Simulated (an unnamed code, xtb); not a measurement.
One start, two levels: C2H3O2 (charge -1), drawn as [CH2-]C(=O)O.

```xyz
7

C      0.1563    -0.6604     0.9007
O     -1.3938     0.8060    -0.1023
O      0.5761     0.4901    -1.2421
C     -0.2671     0.2466    -0.1633
H      1.1237    -1.1424     0.8510
H     -0.4928    -0.8562     1.7442
H      0.2975     1.1163    -1.9882
```
Charge -1, spin multiplicity 1.

With GFN2-xTB (xtb) the first stationary point (minimum) lies 57.3 kJ/mol below the start; the intended bonds are there; point group Cs.

**Question.** What does PBE0-D3(BJ)/def2-TZVPD, restricted in the unnamed code give from the same start?

**Answer.** The same connectivity: the first stationary point (minimum) lies 60.0 kJ/mol below the start; the intended bonds are there; point group Cs.
Distances (Å): C1–C4 1.373, C1–H5 1.082, C1–H6 1.082, O2–C4 1.253, O3–C4 1.419, O3–H7 0.964; angles (°): C4–C1–H5 120.9, C4–C1–H6 119.3, H5–C1–H6 119.8, C4–O3–H7 100.4, C1–C4–O2 131.2, C1–C4–O3 114.5, O2–C4–O3 114.3. PBE0-D3(BJ): Another start of this set ends 100.1 kJ/mol lower at this level (CC(=O)[O-]; C1). Bonds are judged by distance (1.2 times the sum of covalent radii, 1.32 for bridging hydrogen, 1.5 where pieces are held stiffly; atoms across a flat four-ring of two O, N, S or halogen bridges, and doubly bridged s-block atoms, are not joined).
